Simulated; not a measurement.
Reaction (ligand exchange at the Si–C bond): `C[SiH](F)S` + NH₃ → `N[SiH](F)S` + CH₄

Gas-phase electronic energies from the program, PBE0-D4/def2-TZVP geometries. CBS: MP2 limit from def2 TZ/QZ plus the TZ coupled-cluster correction, frozen cores. This one scheme is used for every species. DFT in def2-TZVPP. B3LYP here is the variant with VWN-RPA as its local correlation; programs differ in this. Each species was taken in one conformer, which may not be the lowest.

```tsv
level	ΔE (kJ/mol)	difference from CCSD(T)/CBS
LDA (SPW92)	-68.5	-0.2
r2SCANh-D4	-70.2	-1.9
ωB97M-V	-69.3	-1.0
B2PLYP	-72.1	-3.8
B3LYP	-71.8	-3.5
r2SCANh	-70.4	-2.1
HF/def2-SVP	-77.7	-9.4
CCSD(T)/def2-SVP	-70.3	-2.0
HF/def2-TZVPP	-78.4	-10.1
SCS-MP2/def2-TZVPP	-71.3	-3.0
CCSD(T)/CBS	-68.3	0
```

Largest T1 diagnostic among the species: 0.011.

Leaving LDA and LC-ωPBE aside and taking each functional with its dispersion term where it has one, the values, not all of them listed here, spread over 11.6 kJ/mol, from BHLYP-D4 to PBE-D4. LDA lies −4.8 kJ/mol from PBE without D4. From BLYP to BHLYP (50 % exact exchange), in def2-TZVPP and without D4, ΔE moves by −5.7 kJ/mol. In def2-TZVPP, CCSD(T) changes the Hartree–Fock value by +10.2 kJ/mol (the triples alone add +1.2 kJ/mol) and MP2 changes it by +8.1 kJ/mol.

CCSD(T)/CBS has its own doubt, a few kJ/mol and more with outer-core shells, so smaller differences from it don't rank the levels.

Wall times of runs on species here (4 to 9 atoms): CCSD(T)/def2-SVP single point (4 runs), 0.2 to 2.4 s each; BHLYP-D4/def2-TZVPP single point (4 runs), 0.25 to 3.4 s each; wB97M-V/def2-TZVPP single point (4 runs), 0.9 to 12 s each; PBE0-D4/def2-TZVP vibrational analysis (4 runs), 1.7 to 95 s each. They ran on 2 threads of AMD EPYC 7R13 or Arm Neoverse V2 (where recorded). Some hosts were shared with other jobs. The program was a development build.
